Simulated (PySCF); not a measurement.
Mean harmonic wavenumber (cm⁻¹) of eight silicon and germanium compounds: PBE-D3(BJ) beside PBE0-D3(BJ), computed with PySCF for isolated molecules in the bases named; differences from unrounded values. The eight are the first of their class met in an unordered collection, after screening for sound electronic states; none was chosen by its value. Each level has its own optimised geometry.

| molecule | basis | PBE0-D3(BJ) |
|---|---|---|
| CH₇ClO₂Si₂, SMILES O[Si@H](Cl)[Si@@H](C)O | def2-SVP | 1144 |
| Ge(H)2(Cl)(Et) (C2H7ClGe), SMILES [GeH2]([CH2]C)[Cl] | def2-SVP | 1346 |
| Si(H)(Br)(Me)(vinyl) (C₃H₇BrSi), SMILES C=C[SiH](C)Br | def2-SVP | 1310 |
| CH5ClGeO3, SMILES C[O][Ge]([OH])([OH])[Cl] | def2-SVP | 1161 |
| Ge(F)(Br)2(NH2) (Br2FGeH2N), SMILES [NH2][Ge]([F])([Br])[Br] | def2-SVP | 884 |
| CH5NO2Si2, SMILES N#CO[SiH2][SiH2]O | def2-SVP | 1004 |
| CH₆FNOSi₂, SMILES C1[Si@H](F)[Si@@H](O1)N | def2-SVP | 1158 |
| Si(CCH)(F)2(Me) (C3H4F2Si), SMILES C[Si](F)(C#C)F | def2-SVP | 1145 |

Question: Estimate the PBE-D3(BJ) values and say how PBE-D3(BJ) differs from PBE0-D3(BJ) over the set. (Estimate from the structure and the level; the computed values follow.)

Answer: 
```csv
molecule,PBE-D3(BJ),difference
"CH₇ClO₂Si₂, SMILES O[Si@H](Cl)[Si@@H](C)O",1104,-40
"Ge(H)2(Cl)(Et) (C2H7ClGe), SMILES [GeH2]([CH2]C)[Cl]",1302,-45
"Si(H)(Br)(Me)(vinyl) (C₃H₇BrSi), SMILES C=C[SiH](C)Br",1268,-42
"CH5ClGeO3, SMILES C[O][Ge]([OH])([OH])[Cl]",1116,-44
"Ge(F)(Br)2(NH2) (Br2FGeH2N), SMILES [NH2][Ge]([F])([Br])[Br]",854,-30
"CH5NO2Si2, SMILES N#CO[SiH2][SiH2]O",965,-40
"CH₆FNOSi₂, SMILES C1[Si@H](F)[Si@@H](O1)N",1116,-42
"Si(CCH)(F)2(Me) (C3H4F2Si), SMILES C[Si](F)(C#C)F",1107,-37
```
PBE-D3(BJ) lies below PBE0-D3(BJ) in 8 and above it in 0 of the eight; the mean signed difference is -40 and the largest -45 cm⁻¹.
